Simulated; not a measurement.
Born–Oppenheimer molecular dynamics of H$_{8}$SeSiSn (11 atoms, charge 0, multiplicity 1). It starts at the highest image of a converged band. Of that band: Neighbouring images differ by up to 1.7 eV, so the band resolves the path poorly. A vibrational analysis at the climbing image gives one clearly imaginary mode, 1015i cm⁻¹: a first-order saddle point.

Theory: RKS PBE-D4/def2-SVP.

```json
{"ensemble": "NVE (velocity Verlet)", "time step": "0.5 fs", "steps asked": "200", "starting velocities drawn for": "300 K", "seed": "3465"}
```

First frame:

```xyz
11
Properties=species:S:1:pos:R:3
Sn -1.306 -0.691 0.092
Si 0.882 1.016 -0.908
H -1.221 -2.086 -0.915
H -2.273 -0.866 1.520
H -2.037 0.660 -0.762
H 0.938 -0.353 0.323
Se 1.038 -1.559 1.698
H 0.382 2.327 -0.356
H 0.384 0.863 -2.324
H 2.392 1.077 -0.956
H 0.821 -0.388 2.587
```

Task: How far do the bonds stretch over the last three quarters of this one trajectory? (Pairs bonded in most of those frames.)

Result: 
```tsv
bond	mean (Å)	spread (Å)	shortest	longest
Sn1–H3	1.723	0.010	1.70	1.74
Sn1–H4	1.743	0.046	1.67	1.81
Sn1–H5	1.733	0.018	1.70	1.76
Sn1–Se7	2.571	0.179	2.36	2.87
Si2–H6	1.528	0.117	1.33	1.70
Si2–H8	1.508	0.017	1.48	1.54
Si2–H9	1.507	0.033	1.45	1.56
Si2–H10	1.510	0.030	1.46	1.56
Se7–H11	1.488	0.040	1.43	1.55
```

Mean temperature of the second half: 1528 K. The conserved energy stayed within 0.2 meV per atom of its start (net change -0.09 meV per atom), so the integration is sound. The system heated up, since it started high on the potential surface and ran downhill. A run of 0.1 ps of so small a system gives no equilibrium averages. The orbitals stay closed-shell, which can raise the energy where a bond breaks towards radicals; this wasn't checked here.

Run time: 7.7 min on 2 threads of Arm Neoverse V1, with other jobs on the host, peak memory 0.16 GiB.
